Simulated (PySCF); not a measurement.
Predicted microwave data (PySCF 2.14.0, PBE0-D3(BJ)/def2-SVP geometry optimisation, gas phase) for one isomer of C4H8OSi:

* Rotational constants: A = 4254, B = 2331, C = 1710 MHz
* Dipole components: |μa| = 0.54 D, |μb| = 2.64 D, |μc| = 0.23 D
* Inertial defect: -40.04 u·Å²
* κ: -0.51

Task: Which structure is it? (One computed conformer of each.)
A. `[CH3:1][C:2](=[O:3])[SiH:4]1[CH2:5][CH2:6]1` with C1–C2–Si4–C5 -27°
B. `[CH2:1]=[C:2]1[CH2:3][C@@H:4]1[O:5][SiH3:6]` with C3–C4–O5–Si6 81°
C. `[CH3:1][O:2][C@H:3]1[CH:4]=[C:5]1[SiH3:6]` with C1–O2–C3–C4 -148°
D. `O=C1CC[C@@H]1[SiH3]`
E. `[CH3:1][C@@H:2]1[CH:3]=[C:4]1[O:5][SiH3:6]` with C3–C4–O5–Si6 -173°

Result: D. It is O=C1CC[C@@H]1[SiH3], an asymmetric top, point group C1. The candidates at the same level (rigid rotor, commonest isotopes):

```tsv
SMILES	A (MHz)	B (MHz)	C (MHz)	μa (D)	μb (D)	μc (D)	Δ (u·Å²)	point group	rotor
O=C1CC[C@@H]1[SiH3]	4254	2331	1710	0.54	2.64	0.23	-40.04	C1	asymmetric top
CC(=O)[SiH]1CC1	5424	1896	1601	1.80	1.87	0.01	-43.97	near Cs	asymmetric top
C=C1C[C@@H]1O[SiH3]	8686	1451	1325	0.04	0.95	0.40	-24.90	C1	near-prolate asymmetric top
C[C@@H]1C=C1O[SiH3]	5313	1845	1465	0.63	0.94	0.14	-24.23	C1	asymmetric top
CO[C@H]1C=C1[SiH3]	4895	1761	1378	0.54	0.22	0.60	-23.58	C1	asymmetric top
```

`CO[C@H]1C=C1[SiH3]` has B 24 % too low; `CC(=O)[SiH]1CC1` has A 28 % too high; `C=C1C[C@@H]1O[SiH3]` has A 104 % too high; `C[C@@H]1C=C1O[SiH3]` has A 25 % too high. No structure here is proved a minimum.

Timing: 5 timed runs behind this (PBE0-D3(BJ)/def2-SVP geometry optimisation; inputs of 14 atoms) took 38 s to 2 min of wall time each (median 74 s), on one thread of various AMD EPYC and Arm Neoverse processors. The hosts were shared with other jobs.
